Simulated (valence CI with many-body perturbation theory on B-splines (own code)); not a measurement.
# E1 transitions of Sg⁷⁵⁺

Level of theory: configuration interaction combined with many-body perturbation theory (CI+MBPT): three valence electrons over a frozen Dirac-Fock core [Ar] 3d10, radial functions for each j: 11 s, 11 p, 9 d, 7 f, 5 g, 2 h, 1 i, with the one-electron correlation potential Σ1 (screened to all orders), the two-electron term Σ2, the three-electron term Σ3, Breit, model QED; selected single and double excitations, second order for the rest (own B-spline code, finite nucleus).

The last digits are not significant, and no measured levels were compared; by estimate large intervals hold to a few tenths of a per cent, small ones and those within an open d or f shell to about a per cent.

Lines 201 to 250 of 279 in falling wavelength, among levels below 17855 × 10³ cm⁻¹, chosen from the strongest by gf and those to the six lowest levels. Wavelengths and rates use the calculated energies. Electric multipoles are in the length gauge, E1 and E2 with the static RPA response of the core. Weak lines are less certain than strong ones. Lines between different terms over intervals too small for the method are left out, as are lines whose strength nearly cancels. The highest levels of a list are the least certain.

Levels are named by their leading jj configuration (3d3/2^4 stands for four electrons in 3d with j = 3/2), which in mixed levels can hold well under half, so a name can repeat and another be missing. Letters in brackets count levels of one name in rising energy.

| λ vac (Å) | Upper | Lower | A (s⁻¹) | S (a.u.) |
| --- | --- | --- | --- | --- |
| 12.74 | (4s 4p3/2 4d3/2) J=3/2 [b] | (4s 4p1/2 4p3/2) J=1/2 | 1.06e+13 | 4.34e-02 |
| 12.73 | (4s 4p3/2 4d3/2) J=7/2 | (4s 4p1/2 4p3/2) J=5/2 | 1.64e+13 | 1.34e-01 |
| 12.72 | (4s 4d3/2^2) J=1/2 | (4s 4p1/2 4d3/2) J=3/2 [b] | 2.38e+13 | 4.83e-02 |
| 12.71 | (4s 4p3/2 4d3/2) J=3/2 [b] | (4s 4p1/2 4p3/2) J=3/2 [b] | 1.19e+13 | 4.83e-02 |
| 12.70 | (4p1/2 4p3/2 4d3/2) J=3/2 [b] | (4p1/2^2 4p3/2) J=3/2 | 2.50e+13 | 1.01e-01 |
| 12.68 | (4p1/2 4p3/2 4d3/2) J=5/2 [b] | (4p1/2^2 4p3/2) J=3/2 | 1.51e+13 | 9.14e-02 |
| 12.67 | (4s 4p1/2 4d3/2) J=1/2 | (4s 4p1/2^2) J=1/2 | 2.25e+13 | 4.51e-02 |
| 12.67 | (4s 4d3/2^2) J=3/2 | (4s 4p1/2 4d3/2) J=5/2 | 1.38e+12 | 5.52e-03 |
| 12.66 | (4p1/2 4p3/2 4d3/2) J=1/2 [b] | (4p1/2^2 4p3/2) J=3/2 | 1.92e+13 | 3.85e-02 |
| 12.66 | (4s 4d3/2^2) J=1/2 | (4s 4p1/2 4d3/2) J=1/2 | 1.51e+13 | 3.03e-02 |
| 12.63 | (4s 4p3/2 4d3/2) J=3/2 [a] | (4s 4p1/2 4p3/2) J=3/2 [a] | 1.47e+13 | 5.86e-02 |
| 12.63 | (4s^2 4d3/2) J=3/2 | (4s^2 4p1/2) J=1/2 | 2.46e+13 | 9.80e-02 |
| 12.63 | (4s 4p3/2 4d3/2) J=1/2 [a] | (4s 4p1/2 4p3/2) J=3/2 [a] | 1.55e+13 | 3.08e-02 |
| 12.63 | (4s 4p3/2 4d3/2) J=1/2 [b] | (4s 4p1/2 4p3/2) J=1/2 | 1.86e+13 | 3.70e-02 |
| 12.62 | (4s 4p3/2 4d3/2) J=5/2 [b] | (4s 4p1/2 4p3/2) J=3/2 [b] | 1.32e+13 | 7.88e-02 |
| 12.62 | (4s 4p3/2 4d3/2) J=5/2 [a] | (4s 4p1/2 4p3/2) J=3/2 [a] | 7.72e+12 | 4.59e-02 |
| 12.61 | (4s 4p1/2 4d3/2) J=3/2 [b] | (4s 4p1/2^2) J=1/2 | 2.78e+13 | 1.10e-01 |
| 12.59 | (4s 4p3/2 4d3/2) J=1/2 [b] | (4s 4p1/2 4p3/2) J=3/2 [b] | 1.32e+12 | 2.60e-03 |
| 12.52 | (4s 4d3/2^2) J=5/2 | (4s 4p1/2 4d3/2) J=5/2 | 1.75e+13 | 1.02e-01 |
| 12.48 | (4s 4d3/2^2) J=3/2 | (4s 4p1/2 4d3/2) J=3/2 [a] | 1.75e+13 | 6.70e-02 |
| 12.47 | (4s 4p3/2 4d3/2) J=3/2 [b] | (4s 4p1/2 4p3/2) J=5/2 | 6.02e+10 | 2.31e-04 |
| 12.39 | (4s 4p3/2 4d3/2) J=5/2 [b] | (4s 4p1/2 4p3/2) J=5/2 | 7.74e+11 | 4.36e-03 |
| 12.34 | (4s 4d3/2^2) J=5/2 | (4s 4p1/2 4d3/2) J=3/2 [a] | 7.53e+11 | 4.19e-03 |
| 12.28 | (4s 4p3/2 4d3/2) J=3/2 [b] | (4s 4p1/2 4p3/2) J=3/2 [a] | 2.15e+11 | 7.86e-04 |
| 12.21 | (4s 4p3/2 4d3/2) J=5/2 [b] | (4s 4p1/2 4p3/2) J=3/2 [a] | 4.99e+09 | 2.69e-05 |
| 12.17 | (4s 4p3/2 4d3/2) J=1/2 [b] | (4s 4p1/2 4p3/2) J=3/2 [a] | 1.17e+09 | 2.08e-06 |
| 11.48 | (4s 4p3/2 4d5/2) J=5/2 [a] | (4s 4p1/2 4p3/2) J=3/2 [b] | 6.67e+10 | 2.99e-04 |
| 11.37 | (4s 4p3/2 4d5/2) J=3/2 [a] | (4s 4p1/2 4p3/2) J=3/2 [b] | 1.46e+11 | 4.24e-04 |
| 11.29 | (4s 4p3/2 4d5/2) J=5/2 [a] | (4s 4p1/2 4p3/2) J=5/2 | 1.49e+11 | 6.35e-04 |
| 11.20 | (4s 4p3/2 4d5/2) J=7/2 [a] | (4s 4p1/2 4p3/2) J=5/2 | 3.43e+11 | 1.90e-03 |
| 11.18 | (4s 4p3/2 4d5/2) J=1/2 | (4s 4p1/2 4p3/2) J=3/2 [b] | 2.70e+11 | 3.73e-04 |
| 11.18 | (4s 4p3/2 4d5/2) J=3/2 [a] | (4s 4p1/2 4p3/2) J=5/2 | 3.51e+09 | 9.67e-06 |
| 11.16 | (4s 4p1/2 4d5/2) J=3/2 | (4s 4p1/2^2) J=1/2 | 6.48e+11 | 1.77e-03 |
| 11.13 | (4s 4p3/2 4d5/2) J=5/2 [a] | (4s 4p1/2 4p3/2) J=3/2 [a] | 7.18e+08 | 2.93e-06 |
| 11.12 | (4s 4p3/2 4d5/2) J=3/2 [b] | (4s 4p1/2 4p3/2) J=3/2 [b] | 2.96e+08 | 8.04e-07 |
| 11.07 | (4s 4p3/2 4d5/2) J=7/2 [b] | (4s 4p1/2 4p3/2) J=5/2 | 6.15e+10 | 3.30e-04 |
| 11.07 | (4s 4p3/2 4d5/2) J=5/2 [b] | (4s 4p1/2 4p3/2) J=3/2 [b] | 1.20e+11 | 4.81e-04 |
| 11.03 | (4s 4p3/2 4d5/2) J=3/2 [a] | (4s 4p1/2 4p3/2) J=3/2 [a] | 8.78e+10 | 2.33e-04 |
| 10.94 | (4s 4p3/2 4d5/2) J=3/2 [b] | (4s 4p1/2 4p3/2) J=5/2 | 8.50e+10 | 2.19e-04 |
| 10.89 | (4s 4p3/2 4d5/2) J=5/2 [b] | (4s 4p1/2 4p3/2) J=5/2 | 7.43e+10 | 2.84e-04 |
| 10.86 | (4s 4p3/2 4d5/2) J=1/2 | (4s 4p1/2 4p3/2) J=3/2 [a] | 4.35e+09 | 5.49e-06 |
| 10.80 | (4s 4p3/2 4d5/2) J=3/2 [b] | (4s 4p1/2 4p3/2) J=3/2 [a] | 1.20e+10 | 2.98e-05 |
| 10.75 | (4s 4p3/2 4d5/2) J=5/2 [b] | (4s 4p1/2 4p3/2) J=3/2 [a] | 5.65e+10 | 2.08e-04 |
| 9.272 | (4p1/2 4p3/2 4d3/2) J=5/2 [a] | (4s^2 4p3/2) J=3/2 | 3.76e+08 | 8.86e-07 |
| 9.244 | (4p1/2 4p3/2 4d3/2) J=3/2 [a] | (4s^2 4p3/2) J=3/2 | 3.60e+08 | 5.61e-07 |
| 9.239 | (4p1/2 4p3/2 4d3/2) J=1/2 [a] | (4s^2 4p3/2) J=3/2 | 2.73e+07 | 2.12e-08 |
| 9.149 | (4p1/2^2 4d3/2) J=3/2 | (4s^2 4p1/2) J=1/2 | 7.26e+09 | 1.10e-05 |
| 9.051 | (4p1/2 4p3/2 4d3/2) J=3/2 [b] | (4s^2 4p3/2) J=3/2 | 8.66e+09 | 1.27e-05 |
| 9.042 | (4p1/2 4p3/2 4d3/2) J=5/2 [b] | (4s^2 4p3/2) J=3/2 | 1.23e+10 | 2.70e-05 |
| 9.033 | (4p1/2 4p3/2 4d3/2) J=1/2 [b] | (4s^2 4p3/2) J=3/2 | 9.61e+09 | 6.99e-06 |

Timing: the calculation behind this took 1.7 min (wall time) on one thread of Arm Neoverse V2. The host was shared with other jobs, which can slow a run.
